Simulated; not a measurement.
C2H3AlCl2⁺, that is AlCl2(vinyl) with one electron fewer. The state is a doublet with charge 1. Geometry PBE0-D4/def2-SVP, that of the neutral singlet.

```xyz
8

Al    0.513    0.456    1.233
Cl    1.686    1.992    2.041
Cl   -0.253   -0.988    2.548
C     0.121    0.331   -0.645
C    -0.638   -0.664   -1.132
H     0.508    1.071   -1.358
H    -1.062   -1.444   -0.487
H    -0.873   -0.754   -2.200
```

At PBE-D4/def2-TZVP, r2SCAN-D4/def2-TZVP the gap within one spin of the charge 1 doublet nearly closes, so an electron or hole may be smeared out by delocalisation error.

Q: Estimate the α-spin orbital energies around the gap (eV) with PBE-D4/def2-TZVP, r2SCAN-D4/def2-TZVP, PBE0-D4/def2-TZVP.

A: 
```csv
orbital,PBE-D4/def2-TZVP,r2SCAN-D4/def2-TZVP,PBE0-D4/def2-TZVP
HOMO−5,-13.98,-14.73,-15.48
HOMO−4,-13.91,-14.20,-15.41
HOMO−3,-13.56,-13.81,-14.55
HOMO−2,-13.33,-13.58,-14.35
HOMO−1,-13.26,-13.43,-14.11
HOMO,-13.15,-13.30,-13.92
LUMO,-8.27,-8.52,-8.15
LUMO+1,-6.41,-5.87,-5.38
LUMO+2,-5.89,-5.54,-5.06
LUMO+3,-4.54,-4.07,-3.86
LUMO+4,-3.66,-2.98,-2.99
LUMO+5,-3.15,-2.53,-2.28
β HOMO,-12.93,-13.01,-13.63
β LUMO,-12.91,-12.95,-12.53
```

Wall times with 8 atoms in the input: PBE-D4/def2-TZVP single point, 6.5 s; PBE0-D4/def2-TZVP single point, 12 s; r2SCAN-D4/def2-TZVP single point, 19 s. They ran on 4 threads of Arm Neoverse V2. The times give a sense of scale, and aren't a controlled comparison. The hosts were shared, so the times are rough. The program was a development build.
